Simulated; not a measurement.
Reactions of CH$_{6}$OSiTe, SMILES `[SiH3]OC[TeH]`.

Program: an electronic-structure code. Geometries: PBE0-D4/def2-TZVP. ΔE: electronic, gas phase. CCSD(T)/CBS adds triple-zeta CCSD(T) − MP2 to the extrapolated MP2 energy (def2 sets, frozen cores). This one scheme is used for every species. Functionals use def2-TZVPP. Elements past krypton have def2 core potentials. For I, Te outer-core shells are correlated without core-valence functions, which leaves a few kJ/mol of doubt a bond. Scalar relativity is left out up to krypton. Each species was taken in one conformer, which may not be the lowest.

```json
{"reaction": "`[SiH3]OC[TeH]` + `FB1CS1` → `[TeH]B1CS1` + `FCO[SiH3]`", "CCSD(T)/CBS(def2) (kcal/mol)": "?"}
{"reaction": "`[SiH3]OC[TeH]` + `BN[SiH3]` → `BN([SiH3])[SiH3]` + `OC[TeH]`", "CCSD(T)/CBS(def2) (kcal/mol)": "10.7"}
{"reaction": "`[SiH3]OC[TeH]` + `P[SiH2]Cl` → `P[TeH]` + `[SiH3]OC[SiH2]Cl`", "CCSD(T)/CBS(def2) (kcal/mol)": "-7.8"}
{"reaction": "`[SiH3]OC[TeH]` → `OC[SiH2][TeH]`", "CCSD(T)/CBS(def2) (kcal/mol)": "3.1"}
{"reaction": "`[SiH3]OC[TeH]` + `[ZnH2]` → `[SiH3]O[CH2][ZnH]` + H₂Te", "CCSD(T)/CBS(def2) (kcal/mol)": "?"}
{"reaction": "`[SiH3]OC[TeH]` + HI → `[SiH3]OCI` + H₂Te", "CCSD(T)/CBS(def2) (kcal/mol)": "0.5"}
{"reaction": "`[SiH3]OC[TeH]` → `OC[TeH]` + `[SiH2]`", "CCSD(T)/CBS(def2) (kcal/mol)": "76.7"}
```

**Question.** Fill in the missing values. (An estimate is asked.)

**Answer.** The calculation gave: `[SiH3]OC[TeH]` + `FB1CS1` → `[TeH]B1CS1` + `FCO[SiH3]`: +14.9 kcal/mol; `[SiH3]OC[TeH]` + `[ZnH2]` → `[SiH3]O[CH2][ZnH]` + H₂Te: -0.1 kcal/mol.

Largest T1 diagnostic: 0.016, for `[ZnH2]`.

Wall-clock times of runs on species here (2 to 12 atoms): PBE0-D4/def2-TZVPP single point (17 runs), 0.25 to 4.9 s each; PBE0-D4/def2-TZVP relaxation (17 runs), 1.3 s to 3.1 min each; CCSD(T)/def2-TZVPP single point (15 runs), 0.35 s to 4.9 min each; PBE0-D4/def2-TZVP vibrational analysis (13 runs), 0.9 s to 3.5 min each. They ran on 2 to 4 threads of various Arm Neoverse processors (where recorded). Some hosts were shared, so the times are rough. The program was a development build.
